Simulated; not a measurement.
Consider the redistribution: `C[S][Zn][NH2]` + `C[SiH2]CF` → `C[S][ZnH]` + `C[SiH2]C(N)F`.

Program: an electronic-structure code. Geometries: PBE0-D4/def2-TZVP. ΔE: electronic, gas phase. CCSD(T)/CBS is the MP2 limit (def2-TZVPP, def2-QZVPP) plus CCSD(T) − MP2 in def2-TZVPP, frozen cores. DFT in def2-TZVPP. B3LYP here is the variant with VWN-RPA as its local correlation; programs differ in this. Scalar relativity is left out up to krypton. One conformer a species, not always the lowest.

| level | ΔE (kJ/mol) |
| --- | --- |
| r2SCAN | 42.8 |
| B3LYP | 46.1 |

What does CCSD(T)/CBS give? (Best estimate.)

Computed: +53.7 kJ/mol. The listed levels differ from it by -10.9, -7.6 kJ/mol.

Largest T1 diagnostic among the species: 0.014.

The D4 term adds −5.1 kJ/mol with B3LYP and −2.7 kJ/mol with PBE0; it sums over pairs of atoms, weighted by their polarisabilities, and B3LYP, whose exchange is more repulsive, gets the larger term.

CCSD(T)/CBS has its own doubt, a few kJ/mol, so smaller differences from it don't rank the levels.

Wall-clock times of runs on species here (7 to 13 atoms): PBE0-D4/def2-TZVPP single point (4 runs), 1.5 to 3.8 s each; CCSD(T)/def2-TZVPP single point (2 runs), 3.3 to 8.8 min each. They ran on 2 to 4 threads of Arm Neoverse V1 or Arm Neoverse V2. The hosts were shared, so the times are rough. The program was a development build.
